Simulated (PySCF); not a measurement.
Structure problem from calculated spectra and properties.

Formula: C4H10BrIn.

| Property | Result |
| --- | --- |
| Rotational structure | rotational constants A, B, C: 1.292, 1.192, 0.633 GHz [PBE0-D3(BJ)/def2-SVP] |
| Dipole | 4.05 D [CAM-B3LYP/def2-SVPD] |
| 13C NMR | chemical shifts (computed TMS as zero) by class: 23.5 (2 C), 14.6 (2 C) ppm [GIAO KT2/pcSseg-1 (def2-TZVP on In)] |
| Valence photoelectron | vertical ionisation energy: 9.06 eV [ΔSCF CAM-B3LYP/def2-SVPD] |
| 1H NMR | chemical shifts (computed TMS as zero) by class: 1.59 (6 H), 1.28 (4 H) ppm [GIAO KT2/pcSseg-1 (def2-TZVP on In)] |
| Polarisability | 110.9 au [CAM-B3LYP/def2-SVPD] |
| UV, strongest line | among the 10 lowest singlet transitions: S5 at 5.80 eV (214 nm, f = 0.249) [TDDFT CAM-B3LYP/def2-SVPD] |

Electronic properties: PySCF, gas phase, density fitting. Levels stand in brackets. Geometry: PBE0-D3(BJ)/def2-SVP, one conformer, isolated molecule. Atoms past krypton carry effective core potentials; spin–orbit coupling is left out. Each NMR value is the plain mean over a class of atoms that symmetry, rotation or inversion makes alike.

Question: Give a SMILES that accounts for the data.

Answer: 4 carbons fall into 2 classes; from least to most shielded: carbon bonded to C, In and 2 H (23.5 ppm, 2 C), carbon bonded to C and 3 H (14.6 ppm, 2 C). Hydrogen classes from least to most shielded: 6 H on 2 like atoms (carbon bonded to C and 3 H) (1.59 ppm, a mean of values up to 1.0 ppm apart in this geometry), 4 H on 2 like atoms (carbon bonded to C, In and 2 H) (1.28 ppm, a mean of values up to 0.5 ppm apart in this geometry). By its constants the optimised geometry is an asymmetric top. Structure: InEt2Br (`C[CH2][In]([Br])[CH2]C`). The assignments are read from this structure; whether some other isomer fits the data as well wasn't checked. NMR values of atoms bound to In lack the spin–orbit term that these neighbours bring.

Wall times with 16 atoms in the input: KT2/pcSseg-1 In:def2-TZVP NMR shielding, 2.6 min; TDDFT CAM-B3LYP/def2-SVPD, 13 min; PBE0-D3(BJ)/def2-SVP geometry optimisation, 14 min. They ran on one thread of AMD EPYC. This isn't a like-for-like benchmark. The hosts were shared, so the times are rough.
